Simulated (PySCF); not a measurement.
Isomers of C5H12N2Si, from PBE0-D3(BJ)/def2-SVP geometry optimisation, gas phase (PySCF). One conformer each, no zero-point energy, no frequencies.

Problem. Which isomer lies lowest at this level?
A. `[CH3:1]/[N:2]=[CH:3]/[C@@H:4]1[CH2:5][NH:6][SiH2:7][CH2:8]1` with N2–C3–C4–C5 -123°, C3–C4–C5–N6 -80°, C4–C5–N6–Si7 -28°, C5–N6–Si7–C8 6°, N6–Si7–C8–C4 17°: A = 3439, B = 933.5, C = 888.1 MHz, dipole 1.20 D
B. `[CH2:1]=[N:2][C@@H:3]1[CH2:4][CH2:5][N:6]([SiH3:7])[CH2:8]1` with C1–N2–C3–C4 -125°, N2–C3–C4–C5 -110°, C3–C4–C5–N6 -30°, C4–C5–N6–Si7 -158°, C5–N6–C8–C3 -37°: A = 4466, B = 888.0, C = 787.7 MHz, dipole 1.64 D
C. `[CH2:1]=[CH:2][CH2:3][C@H:4]1[CH2:5][NH:6][SiH2:7][NH:8]1` with C1–C2–C3–C4 -121°, C2–C3–C4–C5 62°, C3–C4–C5–N6 160°, C4–C5–N6–Si7 -31°, C5–N6–Si7–N8 12°, N6–Si7–N8–C4 12°: A = 4544, B = 895.5, C = 793.8 MHz, dipole 0.52 D
D. `[CH2:1]1[CH2:2][N:3]([CH:4]2[CH2:5][CH2:6]2)[SiH2:7][NH:8]1` with C2–N3–C4–C5 144°, N8–C1–C2–N3 36°, C1–C2–N3–C4 167°, N3–C4–C5–C6 -110°, C2–N3–Si7–N8 6°: A = 3491, B = 1261, C = 1013 MHz, dipole 0.94 D

Solution. C. That is `C=CC[C@H]1CN[SiH2]N1`, 5.7 kcal/mol below the next.

```json
{"SMILES": "C=CC[C@H]1CN[SiH2]N1", "mapped SMILES": "[CH2:1]=[CH:2][CH2:3][C@H:4]1[CH2:5][NH:6][SiH2:7][NH:8]1", "E (Eh)": "-595.97589", "relative (kcal/mol)": "0.0", "relative (kJ/mol)": "0.0", "dipole (D)": "0.52"}
{"SMILES": "C1CN(C2CC2)[SiH2]N1", "mapped SMILES": "[CH2:1]1[CH2:2][N:3]([CH:4]2[CH2:5][CH2:6]2)[SiH2:7][NH:8]1", "E (Eh)": "-595.96680", "relative (kcal/mol)": "5.7", "relative (kJ/mol)": "23.9", "dipole (D)": "0.94"}
{"SMILES": "C/N=C/[C@@H]1CN[SiH2]C1", "mapped SMILES": "[CH3:1]/[N:2]=[CH:3]/[C@@H:4]1[CH2:5][NH:6][SiH2:7][CH2:8]1", "E (Eh)": "-595.96418", "relative (kcal/mol)": "7.3", "relative (kJ/mol)": "30.8", "dipole (D)": "1.20"}
{"SMILES": "C=N[C@@H]1CCN([SiH3])C1", "mapped SMILES": "[CH2:1]=[N:2][C@@H:3]1[CH2:4][CH2:5][N:6]([SiH3:7])[CH2:8]1", "E (Eh)": "-595.94174", "relative (kcal/mol)": "21.4", "relative (kJ/mol)": "89.7", "dipole (D)": "1.64"}
```

As drawn, the lowest has an N–H bond and a C=C bond outside aromatic rings, which the highest lacks; the highest has a C=N bond, which the lowest lacks.

Run times: 4 timed runs behind this (PBE0-D3(BJ)/def2-SVP geometry optimisation; inputs of 20 atoms) took 1.9 to 7 min of wall time each, on one thread of various AMD EPYC, Arm Neoverse and Intel Xeon processors. The hosts were shared, so the times are rough.
